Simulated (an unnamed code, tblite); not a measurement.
Spin states of OsCO octafluoroporphyrin (C₂₁H₄F₈N₄OOs), formally d⁶, each relaxed with r2SCAN-D4/def2-SVP in the unnamed code. Electronic energies in the gas phase.

In the def2 sets Os takes a core potential; there is no spin–orbit coupling. The xTB rows come from tblite. Single mean-field runs in def2-TZVP are fitted with def2-universal-jkfit.

Singlet geometry (C4v within 0.1 Å):

```xyz
39

F    -3.059    3.126    3.313
C    -2.787    2.138    2.475
C    -3.616    1.155    2.014
F    -4.894    0.950    2.293
C    -2.838    0.312    1.140
C    -3.317   -0.817    0.481
C    -2.563   -1.667   -0.324
N    -1.227   -1.522   -0.628
C    -0.864   -2.579   -1.434
C     0.407   -2.815   -1.952
C     1.536   -2.034   -1.719
N     1.585   -0.885   -0.961
C     2.886   -0.432   -0.969
C     3.365    0.696   -0.309
C     2.611    1.546    0.496
N     1.262    1.432    0.756
C     0.912    2.457    1.607
C    -0.359    2.693    2.126
C    -1.488    1.913    1.892
N    -1.549    0.796    1.088
C     2.085    3.243    1.897
F     2.090    4.295    2.700
C     3.128    2.684    1.215
F     4.398    3.056    1.191
C     3.687   -1.334   -1.760
F     4.988   -1.190   -1.952
C     2.858   -2.317   -2.221
F     3.154   -3.366   -2.972
C    -2.014   -3.423   -1.641
F    -1.995   -4.536   -2.357
C    -3.058   -2.863   -0.960
F    -4.303   -3.297   -0.849
H    -4.370   -1.072    0.627
H     0.534   -3.703   -2.577
H     4.429    0.922   -0.414
H    -0.474    3.551    2.794
Os   -0.029    0.073   -0.104
C    -0.426    1.080   -1.537
O    -0.683    1.735   -2.467
```

Triplet geometry (Cs within 0.1 Å):

```xyz
39

F    -1.105   -4.501   -3.002
C    -1.181   -3.232   -2.637
C    -1.884   -2.218   -3.213
F    -2.665   -2.251   -4.281
C    -1.618   -1.017   -2.458
C    -2.126    0.227   -2.754
C    -1.825    1.406   -2.049
N    -1.013    1.506   -0.917
C    -0.999    2.848   -0.521
C    -0.231    3.398    0.524
C     0.662    2.698    1.305
N     0.933    1.346    1.232
C     1.808    1.036    2.253
C     2.267   -0.221    2.585
C     1.944   -1.409    1.902
N     1.082   -1.522    0.806
C     1.121   -2.848    0.370
C     0.384   -3.395   -0.695
C    -0.464   -2.682   -1.512
N    -0.747   -1.326   -1.422
C     1.997   -3.566    1.209
F     2.264   -4.856    1.104
C     2.505   -2.673    2.159
F     3.384   -2.938    3.110
C     2.154    2.256    2.950
F     3.009    2.303    3.959
C     1.455    3.270    2.372
F     1.453    4.558    2.673
C    -1.820    3.580   -1.399
F    -2.026    4.884   -1.342
C    -2.330    2.687   -2.348
F    -3.152    2.967   -3.345
H    -2.796    0.315   -3.612
H    -0.337    4.470    0.707
H     2.959   -0.304    3.426
H     0.512   -4.460   -0.897
Os   -0.120   -0.044    0.069
C    -1.337   -0.121    1.416
O    -2.118   -0.174    2.272
```

Run but left out: HF/def2-SVP, MP2/def2-SVP (singlet: restricted singlet, unstable towards broken spin symmetry).

Only these spin states were relaxed. A quintet, which d6 allows, wasn't run and may lie lower.

```csv
level,triplet − singlet (kJ/mol),lowest of these,remarks
GFN1-xTB,165.5,singlet,–
GFN2-xTB,150.8,singlet,–
r2SCAN-D4/def2-TZVP,168.1,singlet,restricted SCF unstable in HF (singlet)
PBE0-D4/def2-TZVP,187.4,singlet,restricted SCF unstable in HF (singlet)
```

(1) Estimate the rows for LDA (SPW92)/def2-TZVP, PBE-D4/def2-TZVP, revPBE-D4/def2-TZVP.

(2) How do the metal–ligand distances follow the spin state?

Results:

(1) 
```
                level  triplet − singlet (kJ/mol)  lowest of these                                  remarks
LDA (SPW92)/def2-TZVP                       168.9          singlet  restricted SCF unstable in HF (singlet)
     PBE-D4/def2-TZVP                       164.7          singlet  restricted SCF unstable in HF (singlet)
  revPBE-D4/def2-TZVP                       164.6          singlet  restricted SCF unstable in HF (singlet)
```

The xTB methods have no spin-polarisation term.

(2) 
```
  state  donor atoms  mean metal–ligand distance (Å)  range (Å)  Mulliken spin on the metal (PBE0)
singlet            5                           2.009  1.80–2.06                                  0
triplet            5                           2.012  1.82–2.10                               0.57
```

⟨S²⟩ at PBE0-D4/def2-TZVP: singlet 0.00 (pure 0.00), triplet 2.02 (pure 2.00).

Timing: 16 timed runs behind this (inputs of 39 atoms), on 1 to 4 threads of AMD EPYC 7R13, plus one NVIDIA H100 GPU for 12 of the runs. Among them: revPBE-D4/def2-TZVP single point in the unnamed code (2 runs), 8.5 to 14 s each on one NVIDIA H100 GPU, with 4 threads; PBE-D4/def2-TZVP single point in the unnamed code (2 runs), 10 to 16 s each on one NVIDIA H100 GPU, with 4 threads; r2SCAN-D4/def2-TZVP single point in the unnamed code (2 runs), 9.5 to 23 s each on one NVIDIA H100 GPU, with 4 threads; PBE0-D4/def2-TZVP single point in the unnamed code (2 runs), 10 to 23 s each on one NVIDIA H100 GPU, with 4 threads; r2SCAN-D4/def2-SVP relaxation in the unnamed code (2 runs), 33 s to 3.9 min each on one NVIDIA H100 GPU, with 4 threads. The times give a sense of scale, and aren't a controlled comparison. The hosts and some GPUs were shared with other jobs. The unnamed code was a development build.
